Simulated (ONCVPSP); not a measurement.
# Scattering properties, ONCV potential for carbon (C)

ONCVPSP 4.0.1 input, shortened (lines: element, Z, core and valence counts, functional; n l f; lmax; l rc ep ncon nbas qcut; lloc lpopt rc5 dvloc0; l nproj debl; icmod fcfact rcfact), PBE, scalar-relativistic:

```
  C 6.00    1    1        4      upf
    1    0    2.00
    2    0    2.00
    1
    0    1.05    0.00    4    8    6.70
    1    1.10    0.45    4    9    8.20
    4    5    1.00    6.00
    0    2    3.90
    1    1    2.70
    3    3.25    1.40
```

In the p channel the program set the typed energies aside and used 0.050 Ha.

The phase is arctan(r·R′/R) of the radial function R(r), unwrapped; energies in Ha, scanned from -3 to 5 Ha. A pole is an energy at which the radial function vanishes at the test radius. The pseudo phase is shifted by a multiple of π to meet the all-electron one at the reference energy, and phase errors are pseudo minus all-electron; the curves can meet again beyond the range given. Levels narrower than the energy grid can be missing from the lists of poles.

```
channel  radius (bohr)  reference energy (Ha)  poles, all-electron  poles, pseudo  unbroken range about the reference energy with phases within 0.05 rad  phase error 1 Ha above the reference energy (rad)
      s           1.06                  -1.48                 4.03           4.03                                                        the whole range                                             -0.000
      p           1.12                   0.05                 1.74           1.80                                                              below 3.9                                             +0.003
```

Phases in the p channel:

| E (Ha) | all-electron | pseudo |
| --- | --- | --- |
| -2.98 | 0.509 | 0.535 |
| -2.76 | 0.382 | 0.411 |
| -2.54 | 0.231 | 0.262 |
| -2.32 | 0.057 | 0.088 |
| -2.10 | -0.134 | -0.104 |
| -1.88 | -0.330 | -0.304 |
| -1.66 | -0.517 | -0.497 |
| -1.44 | -0.685 | -0.671 |
| -1.22 | -0.830 | -0.821 |
| -1.00 | -0.952 | -0.946 |
| -0.78 | -1.053 | -1.050 |
| -0.56 | -1.138 | -1.136 |
| -0.34 | -1.209 | -1.208 |
| -0.12 | -1.269 | -1.269 |
| 0.10 | -1.321 | -1.321 |
| 0.32 | -1.367 | -1.366 |
| 0.54 | -1.407 | -1.406 |
| 0.76 | -1.442 | -1.441 |
| 0.98 | -1.475 | -1.473 |
| 1.20 | -1.505 | -1.502 |
| 1.42 | -1.533 | -1.528 |
| 1.64 | -1.559 | -1.553 |
| 1.86 | -1.584 | -1.577 |
| 2.08 | -1.608 | -1.599 |
| 2.30 | -1.632 | -1.620 |
| 2.52 | -1.656 | -1.641 |
| 2.74 | -1.680 | -1.662 |
| 2.96 | -1.704 | -1.683 |
| 3.18 | -1.730 | -1.703 |
| 3.40 | -1.756 | -1.724 |
| 3.62 | -1.785 | -1.746 |
| 3.84 | -1.816 | -1.768 |
| 4.06 | -1.849 | -1.792 |
| 4.28 | -1.887 | -1.817 |
| 4.50 | -1.931 | -1.844 |
| 4.72 | -1.980 | -1.874 |
| 4.94 | -2.039 | -1.906 |

The ONCVPSP run behind this took 2.6 s of wall time on one thread (processor not recorded).
